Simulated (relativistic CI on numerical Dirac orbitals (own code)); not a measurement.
Calculated levels, Fm LXVI

Calculated at this level of theory: Dirac-Coulomb-Breit CI, KLI orbitals optimised for each configuration, QED by a radiative potential, unscaled Slater integrals (own radial code, finite nucleus).

Configuration list (outside the closed core [Ar] 3d10): 4s2.4p5, 4s2.4p4.4d, 4s.4p6, 4s2.4p4.4f, 4s.4p5.4d, 4s.4p5.4f, 4s2.4p3.4d.4f, 4s.4p4.4d2, 4p6.4d, 4p6.4f, 4s.4p4.4f2, 4p5.4d2, 4p4.4d3, 4p4.4d2.4f. Double excitations out of closed p, d and f shells are left out; levels of such configurations are missing from the list, as are those of other unlisted configurations, and high levels can miss mixing partners.

The lowest level is 4s2.4p5 2P°_3/2, with 100 % of that term; Hund's rules for 4s2.4p5 give 2P° with J = 3/2, in agreement.

| No. | Configuration | Term | J | E (eV) | % | Landé g |
| --- | --- | --- | --- | --- | --- | --- |
| 1 | 4s2.4p5 | 2P° | 3/2 | 0.000 | 100 | 1.323 |
| 2 | 4p4(3P).4d | 4D | 3/2 | 243.238 | 34 | 1.181 |
| 3 | 4p4(3P).4d | 4D | 5/2 | 248.656 | 34 | 1.159 |
| 4 | 4p4(3P).4d | 4P | 1/2 | 249.039 | 52 | 1.756 |
| 5 | 4p4(3P).4d | 2F | 7/2 | 250.749 | 37 | 1.100 |
| 6 | 4p4(1S).4d | 2D | 3/2 | 265.228 | 66 | 0.823 |
| 7 | 4p4(1D).4d | 2F | 7/2 | 339.083 | 49 | 1.246 |
| 8 | 4p4(3P).4d | 4F | 9/2 | 340.828 | 67 | 1.251 |
| 9 | 4p4(3P).4d | 2P | 1/2 | 347.537 | 61 | 1.133 |
| 10 | 4p4(1S).4d | 2D | 5/2 | 361.316 | 55 | 1.206 |
| 11 | 4p4(3P).4d | 2P | 3/2 | 370.550 | 43 | 1.205 |
| 12 | 4p4(3P).4d | 2D | 5/2 | 376.234 | 61 | 1.190 |
| 13 | 4s2.4p5 | 2P° | 1/2 | 483.102 | 99 | 0.649 |
| 14 | 4p4(1D).4f | 2F° | 5/2 | 636.669 | 43 | 0.989 |
| 15 | 4p4(3P).4f | 4D° | 3/2 | 639.799 | 39 | 0.877 |
| 16 | 4p4(3P).4f | 4F° | 7/2 | 642.194 | 36 | 1.083 |
| 17 | 4p4(3P).4f | 4D° | 1/2 | 643.348 | 66 | 0.214 |
| 18 | 4p4(3P).4f | 2G° | 9/2 | 644.110 | 38 | 1.065 |
| 19 | 4p4(1S).4f | 2F° | 5/2 | 658.526 | 60 | 0.904 |
| 20 | 4s.4p6 | 2S | 1/2 | 666.406 | 88 | 1.984 |
| 21 | 4p4(1D).4f | 2G° | 9/2 | 668.896 | 49 | 1.191 |
| 22 | 4p4(3P).4f | 4G° | 11/2 | 670.460 | 67 | 1.203 |
| 23 | 4p4(3P).4f | 2D° | 3/2 | 675.462 | 50 | 1.016 |
| 24 | 4p4(3P).4f | 2F° | 7/2 | 679.286 | 62 | 1.129 |
| 25 | 4p4(1D).4f | 2D° | 5/2 | 683.085 | 48 | 1.084 |
| 26 | 4p4(1S).4f | 2F° | 7/2 | 689.779 | 61 | 1.142 |
| 27 | 4p4(3P).4d | 4D | 1/2 | 718.554 | 80 | 0.184 |
| 28 | 4p4(3P).4d | 4F | 3/2 | 726.413 | 35 | 0.912 |
| 29 | 4p4(3P).4d | 4F | 5/2 | 731.381 | 49 | 0.976 |
| 30 | 4p4(1D).4d | 2G | 7/2 | 732.926 | 59 | 0.998 |

Energies count from the lowest computed level; ° marks odd parity. Percentages are summed over parent terms; the parents shown are those of the largest component, closed shells are left out there.

The mean weight of the leading LS term, summed over parents, in these 30 levels is 56 %, and that of the leading jj configuration (from the same eigenvectors) 98 %, so jj coupling describes them better and the LS labels are nominal.

At this charge energies of transitions that change n are usually good to better than 1 %, and those within a shell (Δn = 0) to a few per cent.

LS names give the leading component of a level, which can be under half, so a name can repeat, a term be missing and a line seem to break the LS rules.

The run behind this took 1.2 s of wall time on one thread of Intel Xeon 6975P-C (Granite Rapids). The host was shared with other jobs.
